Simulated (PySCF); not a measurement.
Molfile (atoms numbered from 1):
```
C6H8Si
     RDKit          3D

 15 15  0  0  0  0  0  0  0  0999 V2000
    3.2758   -0.7371   -0.1688 C   0  0  0  0  0  0  0  0  0  0  0  0
    2.1463   -0.4685   -0.4819 C   0  0  0  0  0  0  0  0  0  0  0  0
    0.4039   -0.0557   -0.9530 Si  0  0  0  0  0  4  0  0  0  0  0  0
   -0.8509   -1.2302   -0.1190 C   0  0  0  0  0  0  0  0  0  0  0  0
   -1.6418   -0.3349    0.7886 C   0  0  0  0  0  0  0  0  0  0  0  0
   -1.3506    0.9535    0.8354 C   0  0  0  0  0  0  0  0  0  0  0  0
   -0.2377    1.4833   -0.0204 C   0  0  0  0  0  0  0  0  0  0  0  0
    4.2644   -0.9720    0.1054 H   0  0  0  0  0  0  0  0  0  0  0  0
    0.2919    0.0256   -2.4150 H   0  0  0  0  0  0  0  0  0  0  0  0
   -0.3771   -2.0248    0.4605 H   0  0  0  0  0  0  0  0  0  0  0  0
   -1.5181   -1.7241   -0.8278 H   0  0  0  0  0  0  0  0  0  0  0  0
   -2.4308   -0.7751    1.3826 H   0  0  0  0  0  0  0  0  0  0  0  0
   -1.8838    1.6468    1.4709 H   0  0  0  0  0  0  0  0  0  0  0  0
    0.5201    1.9585    0.6053 H   0  0  0  0  0  0  0  0  0  0  0  0
   -0.6159    2.2626   -0.6846 H   0  0  0  0  0  0  0  0  0  0  0  0
  1  2  3  0
  2  3  1  0
  3  4  1  0
  4  5  1  0
  5  6  2  0
  6  7  1  0
  7  3  1  0
  1  8  1  0
  3  9  1  0
  4 10  1  0
  4 11  1  0
  5 12  1  0
  6 13  1  0
  7 14  1  0
  7 15  1  0
M  END
```

Geometry: GFN2-xTB; GIAO absolute shieldings from PySCF, gas phase, non-relativistic, averaged over equivalent atoms.

At B3LYP/pcSseg-1 (166 basis functions, roughly 50 core-seconds):
```tsv
atoms	σ (ppm)
C5/C6	43.3
C1	80.6
C2	92.9
C4/C7	159.3
Si3	369.9
H12/H13	25.80
H9	27.10
H8	29.96
H10/H14	29.96
H11/H15	30.02
```

Question: Predict the values at PBE0/pcSseg-1 on the same geometry.

Answer: 
```json
{"atoms": "C5/C6", "σ at PBE0/pcSseg-1": "48.7", "change": "+5.4"}
{"atoms": "C1", "σ at PBE0/pcSseg-1": "82.7", "change": "+2.1"}
{"atoms": "C2", "σ at PBE0/pcSseg-1": "97.0", "change": "+4.1"}
{"atoms": "C4/C7", "σ at PBE0/pcSseg-1": "164.9", "change": "+5.6"}
{"atoms": "Si3", "σ at PBE0/pcSseg-1": "381.8", "change": "+11.9"}
{"atoms": "H12/H13", "σ at PBE0/pcSseg-1": "25.61", "change": "-0.19"}
{"atoms": "H9", "σ at PBE0/pcSseg-1": "26.90", "change": "-0.20"}
{"atoms": "H8", "σ at PBE0/pcSseg-1": "29.75", "change": "-0.21"}
{"atoms": "H10/H14", "σ at PBE0/pcSseg-1": "29.81", "change": "-0.15"}
{"atoms": "H11/H15", "σ at PBE0/pcSseg-1": "29.88", "change": "-0.14"}
```

The largest change is at Si3 (silicon bonded to 3 C, H, in a 5-membered ring). Cost: 166 basis functions, 19 s wall time on 1 thread of an Arm Neoverse V2, shared host. The order of the carbon signals is the same at both levels.
